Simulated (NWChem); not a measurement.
# BH3OCl2; SMILES of its parts ClBCl.O

```xyz
7

B      0.1853     0.5993     0.0000
H      0.3406     1.7989     0.0000
Cl    -0.5231    -0.0943     1.5497
Cl    -0.5231    -0.0943    -1.5497
O      1.7168    -0.0760     0.0000
H      1.6733    -0.6697     0.7887
H      1.6733    -0.6697    -0.7887
```
Atoms are numbered in this order, from 1.

Level: PBE-D3(BJ)/def2-SVP (NWChem), optimised geometry, unscaled harmonic frequencies. 

| frequency (cm⁻¹) | IR intensity (km/mol) |
|---|---|
| 218 | 42.2 |
| 228 | 1.0 |
| 253 | 0.9 |
| 348 | 20.8 |
| 538 | 175.8 |
| 609 | 40.6 |
| 629 | 119.8 |
| 797 | 210.6 |
| 877 | 17.1 |
| 994 | 117.9 |
| 1058 | 177.7 |
| 1533 | 77.2 |
| 2596 | 125.7 |
| 3496 | 41.8 |
| 3579 | 178.5 |

- zero-point energy: 25.4 kcal/mol
- thermal correction to the enthalpy at 298.15 K (with zero-point energy): 29.4 kcal/mol
- heat capacity Cv: 18.0 cal/(mol K)
- entropy at 298.15 K and 1 atm (symmetry number 1): 75.0 cal/(mol K)
- dipole moment: 3.96 D

Rigid rotor and harmonic oscillator.
